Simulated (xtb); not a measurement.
xtb input (GFN1-xTB):

```bash
xtb mol.xyz --gfn 1 --opt tight --chrg 1 --uhf 0
```
mol.xyz:
```
3

Ga     0.00000000     0.00000000     0.00000000
Cl    -0.00000000    -0.00000000    -2.03809334
Cl     0.00000000     0.00000000     2.03809334
```

Output:

```
-----------------------------------------------------------
     |                   =====================                   |
     |                           x T B                           |
     |                   =====================                   |
     |                         S. Grimme                         |
     |          Mulliken Center for Theoretical Chemistry        |
     |                    University of Bonn                     |
      -----------------------------------------------------------

   xtb is free software: you can redistribute it and/or modify it under
   the terms of the GNU Lesser General Public License as published by
   the Free Software Foundation, either version 3 of the License, or
   (at your option) any later version.

   xtb is distributed in the hope that it will be useful,
   but WITHOUT ANY WARRANTY; without even the implied warranty of
   MERCHANTABILITY or FITNESS FOR A PARTICULAR PURPOSE.  See the
   GNU Lesser General Public License for more details.

   Cite this work as:
   * C. Bannwarth, E. Caldeweyher, S. Ehlert, A. Hansen, P. Pracht,
     J. Seibert, S. Spicher, S. Grimme, WIREs Comput. Mol. Sci., 2020, 11,
     e01493. DOI: 10.1002/wcms.1493

   for GFN2-xTB:
   * C. Bannwarth, S. Ehlert and S. Grimme., J. Chem. Theory Comput., 2019,
     15, 1652-1671. DOI: 10.1021/acs.jctc.8b01176
   for GFN1-xTB:
   * S. Grimme, C. Bannwarth, P. Shushkov, J. Chem. Theory Comput., 2017,
     13, 1989-2009. DOI: 10.1021/acs.jctc.7b00118
   for GFN0-xTB:
   * P. Pracht, E. Caldeweyher, S. Ehlert, S. Grimme, ChemRxiv, 2019, preprint.
     DOI: 10.26434/chemrxiv.8326202.v1
   for GFN-FF:
   * S. Spicher and S. Grimme, Angew. Chem. Int. Ed., 2020, 59, 15665-15673.
     DOI: 10.1002/anie.202004239

   for ALPB and GBSA implicit solvation:
   * S. Ehlert, M. Stahn, S. Spicher, S. Grimme, J. Chem. Theory Comput.,
     2021, 17, 4250-4261. DOI: 10.1021/acs.jctc.1c00471

   for ddCOSMO and CPCM-X implicit solvation:
   * M. Stahn, S. Ehlert, S. Grimme, J. Phys. Chem. A,
     2023, XX, XXXX-XXXX. DOI: 10.1021/acs.jpca.3c04382

   for DFT-D4:
   * E. Caldeweyher, C. Bannwarth and S. Grimme, J. Chem. Phys., 2017,
     147, 034112. DOI: 10.1063/1.4993215
   * E. Caldeweyher, S. Ehlert, A. Hansen, H. Neugebauer, S. Spicher,
     C. Bannwarth and S. Grimme, J. Chem. Phys., 2019, 150, 154122.
     DOI: 10.1063/1.5090222
   * E. Caldeweyher, J.-M. Mewes, S. Ehlert and S. Grimme, Phys. Chem. Chem. Phys.
     2020, 22, 8499-8512. DOI: 10.1039/D0CP00502A

   for sTDA-xTB:
   * S. Grimme and C. Bannwarth, J. Chem. Phys., 2016, 145, 054103.
     DOI: 10.1063/1.4959605

   in the mass-spec context:
   * V. Asgeirsson, C. Bauer and S. Grimme, Chem. Sci., 2017, 8, 4879.
[...]
 classical contributions        ...        0 min,  0.000 sec (  0.160%)
 integral evaluation            ...        0 min,  0.003 sec ( 35.705%)
 iterations                     ...        0 min,  0.001 sec ( 12.682%)
 molecular gradient             ...        0 min,  0.004 sec ( 46.406%)
 printout                       ...        0 min,  0.000 sec (  2.961%)

         :::::::::::::::::::::::::::::::::::::::::::::::::::::
         ::                     SUMMARY                     ::
         :::::::::::::::::::::::::::::::::::::::::::::::::::::
         :: total energy              -9.459620687589 Eh    ::
         :: gradient norm              0.000070123444 Eh/a0 ::
         :: HOMO-LUMO gap              5.019419019801 eV    ::
         ::.................................................::
         :: SCC energy                -9.486633564316 Eh    ::
         :: -> electrostatic           0.104365742188 Eh    ::
         :: repulsion energy           0.027945171290 Eh    ::
         :: dispersion energy         -0.000932294564 Eh    ::
         :: halogen bond corr.         0.000000000000 Eh    ::
         :: add. restraining           0.000000000000 Eh    ::
         :: total charge               1.000000000000 e     ::
         :::::::::::::::::::::::::::::::::::::::::::::::::::::

           -------------------------------------------------
          |                Property Printout                |
           -------------------------------------------------

    * Orbital Energies and Occupations

         #    Occupation            Energy/Eh            Energy/eV
      -------------------------------------------------------------
         1        2.0000           -1.1409033             -31.0456
         2        2.0000           -1.1321528             -30.8074
         3        2.0000           -0.7710090             -20.9802
         4        2.0000           -0.6811860             -18.5360
         5        2.0000           -0.6783022             -18.4575
         6        2.0000           -0.6783022             -18.4575
         7        2.0000           -0.6744348             -18.3523
         8        2.0000           -0.6744348             -18.3523 (HOMO)
         9                         -0.4899745             -13.3329 (LUMO)
        10                         -0.3486408              -9.4870
        11                         -0.3486408              -9.4870
        12                         -0.3304341              -8.9916
        13                         -0.3304341              -8.9916
        14                         -0.2688503              -7.3158
        15                         -0.2678827              -7.2895
        16                         -0.2678827              -7.2895
        17                         -0.2672270              -7.2716
        18                         -0.2672270              -7.2716
        19                         -0.2604762              -7.0879
       ...                                ...                  ...
        27                          0.5154224              14.0254
      -------------------------------------------------------------
                  HL-Gap            0.1844603 Eh            5.0194 eV
             Fermi-level           -0.5822046 Eh          -15.8426 eV

  Mulliken/CM5 charges         n(s)   n(p)   n(d)
     1Ga    0.64827  0.62706   1.142  0.747  0.463
     2Cl    0.17587  0.18647   1.892  4.938 -0.005
     3Cl    0.17587  0.18647   1.892  4.938 -0.005

Wiberg/Mayer (AO) data.
largest (>0.10) Wiberg bond orders for each atom

 ---------------------------------------------------------------------------
     #   Z sym  total        # sym  WBO       # sym  WBO       # sym  WBO
 ---------------------------------------------------------------------------
     1  31 Ga   3.075 --     2 Cl   1.537     3 Cl   1.537
     2  17 Cl   1.766 --     1 Ga   1.537     3 Cl   0.229
     3  17 Cl   1.766 --     1 Ga   1.537     2 Cl   0.229
 ---------------------------------------------------------------------------

Topologies differ in total number of bonds
Writing topology from bond orders to xtbtopo.mol

 dipole moment from electron density (au)
     X       Y       Z
  -0.0000   0.0000   0.0000  total (Debye):    0.000

           -------------------------------------------------
Note: The following floating-point exceptions are signalling: IEEE_UNDERFLOW_FLAG IEEE_DENORMAL
normal termination of xtb
          |                Geometry Summary                 |
           -------------------------------------------------

      molecular mass/u    :      140.6289412
   center of mass at/Å    :       -0.0000000       0.0000000       0.0000000
  moments of inertia/u·Å² :        0.7987813E-28   0.2980848E+03   0.2980848E+03
rotational constants/cm⁻¹ :        0.2110419E+30   0.5655313E-01   0.5655313E-01

 * 2 selected distances

     #   Z          #   Z                                           value/Å
     1  31 Ga       2  17 Cl                                      2.0503539 (max)
     1  31 Ga       3  17 Cl                                      2.0503539

 * 1 distinct bonds (by element types)

   Z      Z             #   av. dist./Å        max./Å        min./Å
  17 Cl  31 Ga          2     2.0503539     2.0503539     2.0503539

optimized geometry written to: xtbopt.xyz

           -------------------------------------------------
          | TOTAL ENERGY               -9.459620687589 Eh   |
          | GRADIENT NORM               0.000070123444 Eh/α |
          | HOMO-LUMO GAP               5.019419019801 eV   |
           -------------------------------------------------

------------------------------------------------------------------------
------------------------------------------------------------------------
 total:
 SCF:
 ANC optimizer:
```
